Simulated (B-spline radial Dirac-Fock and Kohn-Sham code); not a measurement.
## Hs⁴⁺ 4p1/2: cross section and angular parameters

System: hassium as Hs⁴⁺, configuration [Rn] 5f14 6d4 (predicted ground configuration); threshold 2428.3 eV (orbital energy of the model). The computed values come from an atomic code on a B-spline grid: Dirac-Hartree-Slater photoionisation with a Latter tail; cross sections with all multipoles, angular parameters from the dipole term and its interference with E2.

For linearly polarised light dσ/dΩ = σ/(4π) [1 + β P₂(cos θ) + (δ + γ cos²θ) sin θ cos φ], with θ from the polarisation vector and φ the angle between the beam and the projection of the electron momentum on the plane normal to the polarisation.

```
hν (eV)  σ (kb)      β      γ       δ
   2840    8.44  0.207  0.533   0.239
 2984.4    8.37  0.416  0.836   0.174
   4000    7.43  1.141  1.200   0.005
   4500    6.84  1.298  1.055  -0.016
   5180    6.09  1.430  0.827  -0.027
   5740    5.52  1.500  0.656  -0.030
   6560    4.78  1.566  0.452  -0.031
 9251.7       ?      ?      ?       ?
  12000    2.05  1.673  0.041  -0.023
  15000    1.41  1.667  0.133  -0.019
```

Q: Give the values at Ga Kα (9251.7 eV).

A: σ = 3.03 kb, β = 1.655, γ = 0.100, δ = -0.027.
